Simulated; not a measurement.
Results of a calculation; reference values are marked as such.
Fe III, 24 electrons, occupied as [Ar] 3d6 (the NIST ground configuration).

Code: a radial shooting solver on a logarithmic mesh with Libxc functionals. Model: scalar-relativistic Kohn-Sham, PBEsol, spin-polarised, spherical densities, point nucleus; open shells are filled with parallel spins first.

Energy parts (hartree):
| part | energy |
|---|---|
| total | -1270.49376 |
| kinetic | 1285.58709 |
| electron-nucleus | -3023.57635 |
| Hartree | 521.62344 |
| exchange-correlation | -54.12794 |

Orbitals (lengths in bohr, moments of r in powers of bohr; <r^-3> diverges for s and p1/2; r(90%) holds 90 % of the orbital's charge):
\begin{tabular}{lrrrrr}
orbital & occ. & eigenvalue (hartree) & <r^4> & r(90%) & <r^-3> \\ \hline
1s up & 1 & -257.6012 & 0.00005445 & 0.104 & - \\
1s down & 1 & -257.6015 & 0.00005445 & 0.104 & - \\
2s up & 1 & -30.76896 & 0.01244 & 0.414 & - \\
2s down & 1 & -30.69733 & 0.01235 & 0.414 & - \\
2p up & 3 & -26.32110 & 0.009520 & 0.387 & 479.6 \\
2p down & 3 & -26.26675 & 0.009429 & 0.386 & 481.1 \\
3s up & 1 & -4.17988 & 0.9379 & 1.22 & - \\
3s down & 1 & -4.02116 & 0.9537 & 1.22 & - \\
3p up & 3 & -2.93622 & 1.315 & 1.32 & 60.00 \\
3p down & 3 & -2.78009 & 1.357 & 1.33 & 59.13 \\
3d up & 5 & -0.99783 & 5.199 & 1.83 & 5.172 \\
3d down & 1 & -0.85256 & 6.749 & 1.94 & 4.918 \\
4s up & 0 & -0.75587 & 73.25 & 3.63 & - \\
4s down & 0 & -0.69841 & 85.46 & 3.77 & - \\
4p up & 0 & -0.53237 & 153.4 & 4.37 & 5.024 \\
4p down & 0 & -0.49040 & 185.2 & 4.58 & 4.326 \\
\end{tabular}

The highest occupied level is 3d down at -23.199 eV. Summed over all electrons, <r^2> = 16.25 bohr^2, which gives a Langevin (diamagnetic) susceptibility term of -12.9 x 10^-6 cm^3/mol. Spin moment in Bohr magnetons: 4. For comparison, the ionisation energy in NIST's Atomic Spectra Database is 30.65 eV (measured). In exact Kohn-Sham theory the highest level is minus the ionisation energy, but local and semilocal functionals leave it too shallow, through self-interaction and a potential that decays too fast; potentials with the right tail come closer.

Time and hardware: the calculation behind this took 0.22 s (wall time) on one thread (processor not recorded).
